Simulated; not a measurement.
The copernicium ion Cn0.1+, 111.9 electrons, occupied as [Ar] 3d10 4s1.9 4p6 4d10 4f14 5s2 5p6 5d10 5f14 6s2 6p6 6d10 7s2 (fractional occupations, a model configuration). Calculated with a radial shooting solver on a logarithmic mesh with Libxc functionals: Dirac Kohn-Sham, PBE, spin-unpolarised, spherical densities, point nucleus.

Radial electron density D(r) = 4 pi r^2 rho(r):

r (bohr),D(r) (e/bohr)
0.0009719,76.71
0.001131,88.08
0.001328,101.2
0.001546,114.7
0.001814,129.6
0.002112,144.3
0.002458,158.8
0.002885,173.3
0.003359,185.6
0.003941,195.9
0.004588,202.4
0.005342,205.1
0.006268,203.4
0.007298,197.7
0.008564,188.8
0.00997,179.4
0.01161,172.0
0.01362,169.3
0.01586,173.9
0.01861,186.3
0.02166,202.6
0.02522,218.2
0.02959,226.8
0.03445,223.4
0.04043,209.2
0.04707,194.0
0.05479,188.2
0.0643,198.6
0.07485,218.3
0.08714,230.8
0.1023,220.7
0.119,192.1
0.1397,165.0
0.1626,161.6
0.1893,174.9
0.2222,178.6
0.2587,154.1
0.3035,111.5
0.3534,81.92
0.4114,73.66
0.4828,75.24
0.562,70.94
0.6595,57.57
0.7678,43.11
0.8939,31.85
1.049,23.79
1.221,18.23
1.433,13.52
1.668,9.840
1.942,6.831
2.279,4.339
2.653,2.578
3.114,1.324
3.625,0.6159
4.22,0.2477
4.952,0.07906
5.765,0.02166
6.765,0.004269
7.876,0.0006896

D(r) has 5 maxima, at r = 0.00547, 0.0306, 0.0893, 0.210, 0.487 bohr, and minima at 0.0134, 0.0539, 0.154, 0.415 bohr, inside which lie 2.26, 10.53, 30.34, 63.58 electrons.

The run behind this took 0.15 s of wall time on one thread (processor not recorded).
